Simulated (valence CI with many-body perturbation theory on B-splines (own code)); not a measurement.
## Basis-set convergence for Sg⁶⁵⁺

Calculated by configuration interaction combined with many-body perturbation theory (CI+MBPT): five valence electrons over a frozen Dirac-Fock core [Kr], a basis of 7 s, 7 p, 8 d, 6 f, 4 g, 1 h functions for each j, with the one-electron correlation potential Σ1 (screened to all orders), the two-electron term Σ2, the three-electron term Σ3, Breit, model QED; selected single and double excitations, second order for the rest (own B-spline code, finite nucleus).

The last digits are not significant, and no measured levels were compared; by estimate large intervals hold to a few tenths of a per cent, small ones and those within an open d or f shell to about a per cent. The list stops below the first excitations out of the core. Only levels of the ground parity were solved; by the run's estimate the other parity begins above the list, which can be wrong where configurations are misplaced.

The reference run has the lowest level (4d3/2^4 4d5/2) J=5/2 and an ionisation energy of 4538.55 eV. Its largest variational space holds 19998 state functions.

Levels are named by their leading jj configuration (3d3/2^4 stands for four electrons in 3d with j = 3/2), which in mixed levels can hold well under half, so a name can repeat and another be missing. Letters in brackets count levels of one name in rising energy.

Changed runs:
A. basis 6 s, 6 p, 5 d, 5 f, 1 g
B. basis 5 s, 5 p, 4 d, 4 f

Excitation energies of the reference run in cm⁻¹, and shifts in cm⁻¹:

```tsv
Level	Reference	A	B
(4d3/2^3 4d5/2^2) J=5/2 [a]	887007	-305	-772
(4d3/2^3 4d5/2^2) J=7/2 [a]	944724	-149	+62
(4d3/2^3 4d5/2^2) J=3/2 [a]	955042	-132	+31
(4d3/2^3 4d5/2^2) J=11/2	955858	-34	+78
(4d3/2^3 4d5/2^2) J=9/2	983801	-70	+557
(4d3/2^3 4d5/2^2) J=5/2 [b]	1005070	-24	+977
(4d3/2^3 4d5/2^2) J=7/2 [b]	1024800	+12	+1028
(4d3/2^3 4d5/2^2) J=1/2	1032080	-28	+1196
(4d3/2^3 4d5/2^2) J=3/2 [b]	1126510	+151	+1782
(4d3/2^2 4d5/2^3) J=5/2	1824030	-417	-970
(4d3/2^2 4d5/2^3) J=7/2	1873180	-310	-195
Ionisation energy (eV)	4538.55	-0.08	-0.23
```

Time and hardware: 3 timed runs behind this needed 59 s to 2.2 min of wall time each, on one thread of Arm Neoverse N1. The hosts were shared with other jobs, which can slow a run.
